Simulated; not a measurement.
Final energies of iodine monochloride in kcal/mol relative to the state "singlet", each level at its own relaxed geometry (unnamed code in def2-TZVP with def2 ECPs; correlated levels with the program's default frozen cores; open shells unrestricted; singlets unrestricted at r2SCANh, unrestricted at CAM-B3LYP, restricted at MP2). Multiplicity 5 is not shown (unconverged, doubtful, dissociated or too high). These are local relaxations, not a global search.

The multiplicity alone is fixed; the levels may sit in different spatial states of the open shells.

MP2 started from a stationary point reached with r2SCANh/def2-TZVP with def2 ECPs, and so inherits that basin.

The structure taken as zero, at frozen-core MP2/def2-TZVP with def2 ECPs:

```xyz
2

Cl     1.1538    -0.0115     0.0067
I     -1.1538     0.0115    -0.0067
```
Charge 0, spin multiplicity 1.

| state | ends at MP2 as | r2SCANh | CAM-B3LYP | MP2 |
|---|---|---|---|---|
| triplet | bonds of the start (C∞v) | 33.0 | 37.4 | 44.9 |
| singlet | bonds of the start (C∞v) | 0.0 | 0.0 | 0.0 |

Spin–orbit coupling is left out, which matters for heavy atoms.
